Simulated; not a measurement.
Reactions of CH₃AlBr₂, SMILES `[CH3][Al]([Br])[Br]`.

Program: an electronic-structure code. Geometries: PBE0-D4/def2-TZVP. ΔE: electronic, gas phase. CCSD(T)/CBS adds triple-zeta CCSD(T) − MP2 to the extrapolated MP2 energy (def2 sets, frozen cores). This one scheme is used for every species. Functionals use def2-TZVPP. Elements past krypton have def2 core potentials. For Br, Nb outer-core shells are correlated without core-valence functions, which leaves a few kJ/mol of doubt a bond. Scalar relativity is left out up to krypton. Each species was taken in one conformer, which may not be the lowest.

| reaction | r2SCAN-D4 (eV) | HF/CBS(def2) (eV) | CCSD/CBS(def2) (eV) | ωB97M-V (eV) | CCSD(T)/CBS(def2) (eV) |
| --- | --- | --- | --- | --- | --- |
| `[CH3][Al]([Br])[Br]` + H₂S → `[SH][Al]([Br])[Br]` + CH₄ | -1.16 | -1.14 | -1.13 | -1.10 | -1.14 |
| `[CH3][Al]([Br])[Br]` + `OB(Cl)Cl` → `COB(Cl)Cl` + `[Br][AlH][Br]` | 1.09 | 0.91 | 1.06 | 1.07 | 1.07 |
| `[CH3][Al]([Br])[Br]` + `CC(=O)C(C)C` → `C[CH](C)[Al]([CH3])[Br]` + `CC(=O)Br` | 1.72 | 2.17 | 1.96 | 1.84 | 1.89 |
| `[CH3][Al]([Br])[Br]` + SiH₄ → `[CH3][Al]([SiH3])[Br]` + HBr | 1.65 | 1.86 | 1.70 | 1.70 | 1.68 |
| `[CH3][Al]([Br])[Br]` + `[NH2][Nb](=[O])([OH])[OH]` → `[NH2][Al]([Br])[Br]` + `[CH3][Nb](=[O])([OH])[OH]` | -0.13 | -0.20 | -0.17 | -0.14 | -0.16 |
| `[CH3][Al]([Br])[Br]` + `NC(N)O` → `CNC(N)O` + `[Br][AlH][Br]` | 0.82 | 0.68 | 0.79 | 0.79 | 0.80 |

Largest T1 diagnostic: 0.022, for `[NH2][Nb](=[O])([OH])[OH]`.

Wall-clock times of runs on species here (2 to 16 atoms): PBE0-D4/def2-TZVPP single point (18 runs), 0.25 to 13 s each on 2 to 4 threads, plus one NVIDIA H100 GPU for 2 of the runs; PBE0-D4/def2-TZVP vibrational analysis (14 runs), 1.7 s to 3.2 min each on 2 to 4 threads, plus one NVIDIA H100 GPU for one of the runs. They ran on various AMD EPYC, Arm Neoverse and Intel Xeon processors (where recorded). Some hosts and some GPUs were shared with other jobs. The program was a development build.
